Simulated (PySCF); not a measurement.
CHI₂, charge +1, singlet, at a GFN2-xTB geometry (a state made from the parent by changing its charge) (core potentials on I). Base run: PBE0/def2-SVP run with PySCF.

Input for PySCF:
```python
from pyscf import gto, scf, dft, solvent

mol = gto.Mole()
mol.atom = '''
    I    -1.797867   -0.091827   -0.103441
    C    -0.020816    0.827455    0.166200
    I     1.801123   -0.037621    0.077441
    H    -0.047696    1.895992    0.380823
'''
mol.basis = 'def2-svp'
mol.ecp = {'I': 'def2-svp'}
mol.charge = 1
mol.spin = 0
mol.verbose = 4
mol.build()

mf = dft.RKS(mol)
mf.xc = 'pbe0'
mf.kernel()
```

Variants of this job, named by their change:

```
change                                                          ΔE vs base (kcal/mol)  HOMO-LUMO gap (eV)
--------------------------------------------------------------  ---------------------  ------------------
base                                                                            0.000                3.65
model = IEF-PCM; solvent = tetrahydrofuran; lebedev_order = 41                 -49.19                3.74
model = ddCOSMO; solvent = tetrahydrofuran                                     -47.12                3.73
model = IEF-PCM; solvent = tetrahydrofuran; vdw_scale = 1.1                    -54.83                3.76
model = IEF-PCM; solvent = tetrahydrofuran; vdw_scale = 1.4                    -42.11                3.71
model = IEF-PCM; solvent = methanol                                            -55.19                3.75
model = IEF-PCM; solvent = tetrahydrofuran; lebedev_order = 11                 -49.30                3.74
model = IEF-PCM; solvent = tetrahydrofuran; vdw_scale = 1.0                     -63.4                3.79
model = IEF-PCM; solvent = acetonitrile                                        -55.34                3.75
model = C-PCM; solvent = tetrahydrofuran                                       -49.25                3.74
model = SS(V)PE; solvent = tetrahydrofuran                                     -48.10                3.73
model = COSMO; solvent = tetrahydrofuran                                       -46.13                3.74
```

The base is the gas phase, so ΔE is the electrostatic part of solvation at a fixed geometry, without cavity and dispersion terms.
